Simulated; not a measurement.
Correlation energies from several functionals, in hartree. Species: Lr+ [Rn] 5f14 7s2; Cl2+ [Ne] 3s2 3p3; La56+ 1s1. Calculated with a radial shooting solver on a logarithmic mesh with Libxc functionals: non-relativistic Kohn-Sham, r2SCAN, spin-polarised, spherical densities, point nucleus; meta-GGA in the generalised Kohn-Sham scheme. Every spin shell is full or empty, so the densities are truly spherical. Functionals are evaluated on that one density, not self-consistently.

functional      Lr+      Cl2+       La56+
PW92        -11.049   -1.1955   -0.075088
VWN5        -11.092   -1.2017   -0.075002
PZ          -11.064   -1.1894   -0.076065
PBE         -6.6585  -0.55485  -0.0059982
PBEsol      -7.4090  -0.65159  -0.0086039
LYP         -5.6806  -0.60555           0
P86         -7.4539  -0.63204   -0.063593
PW91        -7.1206  -0.61317   -0.012099
AM05        -10.468   -1.0840   -0.065414
OP (B88)    -5.5958  -0.57999           0
TPSS        -6.6560  -0.56105           0
revTPSS     -6.7042  -0.57485           0
SCAN        -6.7278  -0.55225           0
r2SCAN      -6.7312  -0.55759           0
B95         -8.3360  -0.65543           0

Cost: 3 timed runs behind this took 0.14 to 0.71 s of wall time each, on one thread (processor not recorded).
